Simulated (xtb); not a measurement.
Cl$_{3}$Fe (SMILES [Cl][Fe]([Cl])[Cl]), sextet, geometry from GFN2-xTB (such geometries of metal compounds can be far from the true shape).

Here is a job for xtb.
```
$ xtb mol.xyz --gfn 2 --uhf 5 --vomega --json

# file mol.xyz
4

Fe    -0.09061902    -0.36016981    -0.20402693
Cl     1.97242024    -0.04348847    -0.35061360
Cl    -0.67696321    -0.59021958     1.79126336
Cl    -1.15686324     1.18455599    -1.12860857
```

What is the computed vertical ionisation energy (with the method's empirical shift) (GFN2-xTB (xtb 6.7.1))?

7.89 eV

Predict the vertical electron affinity (with the method's empirical shift) from GFN2-xTB.

3.57 eV
